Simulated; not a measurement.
Gas-phase electronic energies from the program, PBE0-D4/def2-TZVP geometries. CBS: MP2 limit from def2 TZ/QZ plus the TZ coupled-cluster correction, frozen cores. This one scheme is used for every species. Functionals use def2-TZVPP. B3LYP here is the variant with VWN-RPA as its local correlation; programs differ in this. Elements past krypton have def2 core potentials. For Nb outer-core shells are correlated without core-valence functions, which leaves a few kJ/mol of doubt a bond. One conformer a species, not always the lowest.

Consider the ligand exchange at the Nb–C bond: `[CH3][Nb](=[NH])([F])[Cl]` + NH₃ → `[NH]=[Nb]([NH2])([F])[Cl]` + CH₄.

Problem. Is it downhill or uphill in electronic energy at CCSD(T)/CBS, and by how much? (Best estimate.)

Solution. The calculation gave: Downhill: ΔE = -109.5 kJ/mol.

Problem. What do these levels give: r2SCAN-D4, r2SCANh-D4, PBE-QIDH, PBE, BLYP, PBE0, B3LYP, r2SCANh, BHLYP, CAM-B3LYP, CCSD(T)/def2-SVP, CCSD/CBS(def2)? (An estimate is asked.)

Solution. The calculation gave: r2SCAN-D4 -114.2, r2SCANh-D4 -113.4, PBE-QIDH -111.7, PBE -111.7, BLYP -116.8, PBE0 -110.4, B3LYP -115.8, r2SCANh -113.5, BHLYP -115.3, CAM-B3LYP -117.7, CCSD(T)/def2-SVP -127.2, CCSD/CBS(def2) -108.1 kJ/mol.

Largest T1 diagnostic among the species: 0.020, so the coupled-cluster value is less sure than usual.

Leaving LDA and LC-ωPBE aside and taking each functional with its dispersion term where it has one, the values, not all of them listed here, spread over 7.5 kJ/mol, from CAM-B3LYP-D4 to HSE06-D4. LDA lies −3.0 kJ/mol from PBE without D4. At CCSD(T), def2-SVP lies −17.7 kJ/mol from the extrapolated value and def2-TZVPP −1.1 kJ/mol.

Wall-clock times of runs on species here (4 to 9 atoms): LC-wPBE/def2-TZVPP single point, 0.75 s on 2 threads; B3LYP-D4/def2-TZVPP single point (4 runs), 0.4 to 9 s each on 2 to 4 threads; HSE06-D4/def2-TZVPP single point, 6 s on 4 threads; CCSD(T)/def2-TZVPP single point (4 runs), 0.55 s to 8.3 min each on 2 to 4 threads. They ran on AMD EPYC 7R13 or Arm Neoverse V1 (where recorded). Some hosts were shared with other jobs. The program was a development build.
